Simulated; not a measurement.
# Redistribution: SiHF3 + SiH(NH2)2(SiH3) → Si(SiH3)F3 + SiH2(NH2)2

Species: SiHF3 `F[SiH](F)F`, singlet; SiH(NH2)2(SiH3), singlet; Si(SiH3)F3, singlet; SiH2(NH2)2, singlet. The partners trade H for SiH3; both sit on Si, so the bond types are kept.

Shapes, held fixed at every level: PBE0-D4/def2-TZVP. Flexible molecules stand in one conformer, not always the lowest. Programs: an electronic-structure code. The zero-point and thermal change to 298 K, harmonic and unscaled (PBE0-D4/def2-TZVP), is -0.3 kJ/mol.

Task: Estimate ΔH(298 K) of this reaction.

Result: The highest level, CCSD(T)/CBS estimate, gives ΔH(298 K) = +2.0 kJ/mol; the levels span -2.0 to +4.4. That is about zero within the method's error. They disagree on the sign: 7 of 8 are positive. The column of differences is taken from that level and isn't an error. No measured value is set beside it here. The CBS estimate extrapolates MP2 from def2-TZVPP and def2-QZVPP and adds CCSD(T) − MP2 in the triple-zeta set, cores frozen. Core time is wall time times threads, on shared x86 and Arm servers, and rough.

```json
{"level": "SPW92/def2-TZVPP", "kind": "LDA", "ΔH(298 K) (kJ/mol)": "0.0", "less CCSD(T)/CBS estimate": "-2.0", "core time (sum over the molecules)": "22 s"}
{"level": "PBE-D4/def2-TZVPP", "kind": "GGA", "ΔH(298 K) (kJ/mol)": "+0.3", "less CCSD(T)/CBS estimate": "-1.7", "core time (sum over the molecules)": "33 s"}
{"level": "r2SCAN0-D4/def2-TZVPP", "kind": "global hybrid", "ΔH(298 K) (kJ/mol)": "+1.6", "less CCSD(T)/CBS estimate": "-0.4", "core time (sum over the molecules)": "68 s"}
{"level": "wB97X-V/def2-TZVPP", "kind": "range-separated hybrid", "ΔH(298 K) (kJ/mol)": "-2.0", "less CCSD(T)/CBS estimate": "-4.0", "core time (sum over the molecules)": "96 s"}
{"level": "MP2/def2-TZVPP", "kind": "perturbation theory", "ΔH(298 K) (kJ/mol)": "+4.4", "less CCSD(T)/CBS estimate": "+2.4", "core time (sum over the molecules)": "–"}
{"level": "CCSD(T)/def2-SVP", "kind": "coupled cluster or CI", "ΔH(298 K) (kJ/mol)": "+1.7", "less CCSD(T)/CBS estimate": "-0.3", "core time (sum over the molecules)": "41 s"}
{"level": "CCSD/def2-SVP", "kind": "coupled cluster or CI", "ΔH(298 K) (kJ/mol)": "+1.0", "less CCSD(T)/CBS estimate": "-1.0", "core time (sum over the molecules)": "–"}
{"level": "CCSD(T)/CBS estimate", "kind": "coupled cluster or CI", "ΔH(298 K) (kJ/mol)": "+2.0", "less CCSD(T)/CBS estimate": "0.0", "core time (sum over the molecules)": "23 min"}
```

Timing: 28 of the runs behind this (inputs of 5 to 12 atoms) needed 0.65 s to 2.3 min of wall time each (median 4.1 s), on 2 to 4 threads of AMD EPYC 7R13 (where recorded), plus one NVIDIA H100 GPU for one of the runs. Among them: PBE-D4/def2-TZVPP single point (4 runs), 1.4 to 3.7 s each on 2 to 4 threads; r2SCAN0-D4/def2-TZVPP single point (4 runs), 3 to 7 s each on 2 to 4 threads; wB97X-V/def2-TZVPP single point (4 runs), 3.7 to 9.5 s each on 2 to 4 threads; PBE0-D4/def2-TZVP vibrational analysis (4 runs), 37 s to 2.1 min each on 2 to 4 threads. This isn't a like-for-like benchmark. Some hosts and some GPUs were shared with other jobs. The program was a development build.
